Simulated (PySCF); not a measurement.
A side-by-side comparison of computed properties.

First species: C6H14NP.
InChI=1S/C6H14NP/c1-7(2)5-8-6-3-4-6/h6,8H,3-5H2,1-2H3

Second species: C4H12OSi2.
Structure used (GFN2-xTB), in Å, numbered top down from 1:
```
atom  x, y, z in Å
C1     3.0835   -0.2397    0.5854
O2     2.0224    0.6594    0.4500
C3     0.7564    0.0869    0.7832
Si4   -0.6391    1.4066    0.5809
C5    -1.3368    0.3169   -0.8517
C6    -2.7942   -0.1200   -0.7459
Si7   -0.0011   -1.0478   -0.5924
H8     3.9889    0.2879    0.2882
H9     2.9436   -1.1222   -0.0534
H10    3.1845   -0.5804    1.6254
H11    0.8315   -0.3684    1.7809
H12   -1.5357    1.4894    1.7383
H13   -0.1544    2.7310    0.2080
H14   -1.2106    0.8113   -1.8183
H15   -2.9797   -0.6184    0.2028
H16   -3.4618    0.7381   -0.8119
H17   -3.0520   -0.8126   -1.5464
H18    0.8634   -1.2879   -1.7484
H19   -0.5187   -2.3210   -0.0821
```

Levels: PBE0/pcSseg-1 for dipole moment, HOMO energy, LUMO energy and HOMO–LUMO gap; GFN2-xTB for rotational constant A and rotational constant C. Geometries: GFN2-xTB. Each structure is a single optimised conformer of the isolated species, non-relativistic unless stated; the electronic structure was computed with PySCF and density fitting.

Dipoles, sizes and rotational constants follow the conformer. The torsions of the flexible species, by atom-mapped SMILES:
- `[CH3:1][N:2]([CH3:3])[CH2:4][PH:5][CH:6]1[CH2:7][CH2:8]1`: C1–N2–C4–P5 66°, N2–C4–P5–C6 156°, C4–P5–C6–C7 163°
- `[CH3:1][O:2][C@H:3]1[SiH2:4][C@H:5]([CH3:6])[SiH2:7]1`: C1–O2–C3–Si4 179°

Values for the first species:

```
Dipole moment         : 1.39 D
HOMO energy           : -6.15 eV
LUMO energy           : 0.87 eV
HOMO–LUMO gap         : 7.02 eV
Rotational constant A : 4.501 GHz
Rotational constant C : 0.699 GHz
```

Problem. Estimate the same properties for the second species, and the change in each.

Solution. 
```json
{"property": "dipole moment", "first": "1.39 D", "second": "0.88 D", "second less first": "-0.51 D"}
{"property": "HOMO energy", "first": "-6.15 eV", "second": "-6.70 eV", "second less first": "-0.55 eV"}
{"property": "LUMO energy", "first": "0.87 eV", "second": "-0.19 eV", "second less first": "-1.06 eV"}
{"property": "HOMO–LUMO gap", "first": "7.02 eV", "second": "6.51 eV", "second less first": "-0.51 eV"}
{"property": "rotational constant A", "first": "4.501 GHz", "second": "3.167 GHz", "second less first": "-1.334 GHz"}
{"property": "rotational constant C", "first": "0.699 GHz", "second": "0.931 GHz", "second less first": "+0.232 GHz"}
```

On the first: The dipole matches unit charges of opposite sign 0.29 Å apart (1 e·Å = 4.8032 D).

On the second: The dipole matches unit charges of opposite sign 0.18 Å apart (1 e·Å = 4.8032 D).

Of two timed runs behind this (PBE0/pcSseg-1 NMR shielding; inputs of 19 to 22 atoms), the shorter took 84 s of wall time and the longer 2 min, on one thread of Intel Xeon Platinum 8259CL (where recorded). Some hosts were shared, so the times are rough.
